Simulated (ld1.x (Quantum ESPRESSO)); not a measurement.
## How hard is this Cm TM potential?

- Element: Cm
- Generator: ld1.x (Quantum ESPRESSO) 7.5
- Type: norm-conserving Troullier–Martins (Kleinman–Bylander form)
- Functional: PBE
- Relativity: non-relativistic
- Frozen core: [Xe] 4f14 5d10 6s2
- Valence charge: 16
- Reference configuration: 5f7 6p6 6d1 7s1 7p1
- Partial waves: 7s (bound): rc 3.40 bohr; 6p (bound): rc 1.95 bohr; 6d (bound): rc 2.90 bohr; 5f (bound): rc 1.15 bohr
- Local potential: all-electron potential smoothed inside 3.30 bohr (lloc = -2)
- Core correction: Bessel-smoothed model core inside 0.75 bohr

Occupied shells without a wave of their own: 7p. They enter only through the test configuration that unscreens the potential, and ld1.x also counts them in the model core charge.

The pseudo-atom Hamiltonian at the reference potential is diagonalised in spherical Bessel functions j_l(qr) that vanish at 20 bohr, with q² up to the cutoff. All-electron valence levels (Ry): 7s -0.3011, 6p -1.8572, 7p -0.1389, 6d -0.3290, 5f -1.1649.

Task: How do the lowest levels (Ry) of each channel move with the cutoff, and are there ghosts?

Result:

```csv
cutoff (Ry),s #1,s #2,p #1,p #2,d #1,d #2,f #1,Σ f·Δε (mRy)
8,-0.3014,-0.0208,-1.7702,-0.1293,-0.3082,0.0152,0.0696,9188.1
18,-0.3016,-0.0209,-1.8290,-0.1317,-0.3292,0.0139,0.0696,8811.7
30,-0.3016,-0.0209,-1.8538,-0.1326,-0.3293,0.0139,0.0696,8661.5
50,-0.3016,-0.0209,-1.8567,-0.1327,-0.3293,0.0139,0.0693,8641.8
70,-0.3016,-0.0209,-1.8571,-0.1327,-0.3293,0.0139,-0.3965,5379.7
110,-0.3016,-0.0209,-1.8572,-0.1327,-0.3293,0.0139,-1.0957,484.3
160,-0.3016,-0.0209,-1.8572,-0.1327,-0.3293,0.0139,-1.1638,8.1
260,-0.3016,-0.0209,-1.8572,-0.1327,-0.3293,0.0139,-1.1649,0.3
400,-0.3016,-0.0209,-1.8572,-0.1327,-0.3293,0.0139,-1.1649,0.0
```

Result: no extra level below or beside the all-electron valence levels (s, p, d, f tested); 10 mRy is reached at 160 Ry and 1 mRy at 200 Ry.

ld1.x takes every shell without a wave as core, so the model core holds the 7p electrons as well and exchange and correlation see them twice. This cancels in the reference configuration, but the file is broken for other ones, and its errors say nothing about a proper core correction. Its largest configuration-test error is -402 meV.

Timing: the run behind this took 3.4 s on one thread (processor not recorded).
